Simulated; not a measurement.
The numbers below are computed, except where a source is named.
All-electron atom: Ne in [Ne]. Code: a radial shooting solver on a logarithmic mesh with Libxc functionals. Model: Dirac Kohn-Sham, PBEsol, spin-unpolarised, spherical densities, point nucleus.

Unscreened Slater integrals over Kohn-Sham orbitals (hartree). Large and small components are both included.

| integral | value |
|---|---|
| F0(2p3/2,2p3/2) | 0.95877 |
| F2(2p3/2,2p3/2) | 0.41916 |
| F0(2p3/2,2p1/2) | 0.96024 |
| G2(2p3/2,2p1/2) | 0.41962 |
| F0(2p3/2,2s1/2) | 0.98313 |
| G1(2p3/2,2s1/2) | 0.58869 |
| F0(2p3/2,1s1/2) | 1.4157 |
| G1(2p3/2,1s1/2) | 0.15147 |
| F0(2p1/2,2p1/2) | 0.96171 |
| F0(2p1/2,2s1/2) | 0.98460 |
| G1(2p1/2,2s1/2) | 0.58936 |
| F0(2p1/2,1s1/2) | 1.4200 |
| G1(2p1/2,1s1/2) | 0.15234 |
| F0(2s1/2,2s1/2) | 1.0154 |
| F0(2s1/2,1s1/2) | 1.4537 |
| G0(2s1/2,1s1/2) | 0.10491 |
| F0(1s1/2,1s1/2) | 5.9549 |

Timing: the calculation behind this took 2.7 s of wall time on one thread (processor not recorded).
